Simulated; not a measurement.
Reaction (substitution at a C–C bond): `FCCCF` + `OC(F)(F)F` → `FCCOC(F)(F)F` + `CF`

Gas-phase electronic energies from the program, PBE0-D4/def2-TZVP geometries. CCSD(T)/CBS adds triple-zeta CCSD(T) − MP2 to the extrapolated MP2 energy (def2 sets, frozen cores). This one scheme is used for every species. DFT in def2-TZVPP. Each species was taken in one conformer, which may not be the lowest.

```tsv
level	ΔE (kJ/mol)
PBE-D4	62.1
r2SCAN-D4	61.7
ωB97X-V	58.2
HF/def2-QZVPP	53.0
```

What does CCSD(T)/CBS give? (Estimate.)

The program gave: +61.6 kJ/mol. The listed levels differ from it by 0.5, 0.1, -3.4, -8.6 kJ/mol.

Largest T1 diagnostic among the species: 0.011.

In def2-TZVPP, CCSD(T) changes the Hartree–Fock value by +6.7 kJ/mol (the triples alone add −0.2 kJ/mol) and MP2 changes it by +11.8 kJ/mol.

CCSD(T)/CBS has its own doubt, a few kJ/mol and more with outer-core shells, so smaller differences from it don't rank the levels.

Wall-clock times of runs on species here: PBE0-D4/def2-TZVP vibrational analysis (3 runs), 7.5 s to 2.1 min each. They ran on 2 to 4 threads of Arm Neoverse V1 (where recorded). Some shared hosts; development build.
